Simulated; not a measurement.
Reaction (substitution at a C–C bond): `C/C=C(\F)CF` + `[OH][AlH][OH]` → `[OH][AlH][O]CF` + `C/C=C\F`

Gas-phase electronic energies from the program, PBE0-D4/def2-TZVP geometries. CCSD(T)/CBS is the MP2 limit (def2-TZVPP, def2-QZVPP) plus CCSD(T) − MP2 in def2-TZVPP, frozen cores. This one scheme is used for every species. Double bonds are as drawn, so ΔE can hold a change between cis and trans. Functionals use def2-TZVPP. B3LYP here is the variant with VWN-RPA as its local correlation; programs differ in this. Each species was taken in one conformer, which may not be the lowest.

CCSD(T)/CBS gives +22.7 kJ/mol.

Another level gave +18.5 kJ/mol. Which?
A. ωB97M-V/def2-TZVPP
B. B3LYP/def2-TZVPP
C. HF/def2-TZVPP
D. MP2/def2-TZVPP

A. ωB97M-V 18.5, HF/def2-TZVPP 9.1, B3LYP 14.3, MP2/def2-TZVPP 23.8 kJ/mol.

Largest T1 diagnostic among the species: 0.013.

In def2-TZVPP, CCSD(T) changes the Hartree–Fock value by +10.2 kJ/mol (the triples alone add +0.3 kJ/mol) and MP2 changes it by +14.7 kJ/mol.

CCSD(T)/CBS has its own doubt, a few kJ/mol and more with outer-core shells, so smaller differences from it don't rank the levels.

Wall times of runs on species here (6 to 12 atoms): PBE0-D4/def2-TZVPP single point (4 runs), 0.45 to 4.9 s each; PBE0-D4/def2-TZVP vibrational analysis (3 runs), 11 s to 4.8 min each. They ran on 2 to 4 threads of Arm Neoverse V2 or Intel Xeon 6975P-C (where recorded). Some hosts were shared with other jobs. The program was a development build.
